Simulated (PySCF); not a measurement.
¹⁷O chemical shifts

Single conformer, in vacuum, one averaged value for each set of equivalent atoms, non-relativistic Hamiltonian. Shielding tensors at PBE0/pcSseg-1 (GIAO); GFN2-xTB structure; PySCF 2.14.0 with density-fitted response routines.

Shieldings were converted by a linear fit to measured shifts: ¹⁷O (scatter 10.7 ppm rms, 12.2 ppm with the 3 outliers that the fit left out vs liquid water, solution or neat liquid). A few per cent of atoms miss by over 2 rms, more outside the fitted compound classes.

(1) Give the ¹⁷O shifts of `CC(=O)C#CC=O`, `O=Cc1ccco1`, `C#C[C@@H]1CC(=O)[C@@H](F)C1`.

(2) Order these by ¹⁷O shift, lowest first.
A. C[S@](=O)C1=C[SiH2]C1([SiH3])[SiH3]
B. O=C1C=CC(=O)C1
C. C/C(F)=C(\F)C(=O)Cl
D. COc1cccc(F)c1

Answers

(1) 
```csv
compound,environment,δ (ppm)
[CH3:1][C:2](=[O:3])[C:4]#[C:5][CH:6]=[O:7],O7: aldehyde oxygen,642.5
[CH3:1][C:2](=[O:3])[C:4]#[C:5][CH:6]=[O:7],O3: ketone oxygen,605.7
[O:1]=[CH:2][c:3]1[cH:4][cH:5][cH:6][o:7]1,O1: aldehyde oxygen,542.0
[O:1]=[CH:2][c:3]1[cH:4][cH:5][cH:6][o:7]1,O7: aromatic ring oxygen,241.2
C#C[C@@H]1CC(=O)[C@@H](F)C1,ketone oxygen,584.4
```

(2) A (-0.2 ppm, S=O oxygen), D (59.4 ppm, ether oxygen), C (483.1 ppm, carbonyl oxygen), B (600.7 ppm, ketone oxygen).

Run times: 7 timed runs behind this (PBE0/pcSseg-1 NMR shielding; inputs of 11 to 21 atoms) took 11 to 74 s of wall time each (median 21 s), on one thread of Arm Neoverse N1 or Arm Neoverse V1 (where recorded). Some hosts were shared, so the times are rough.
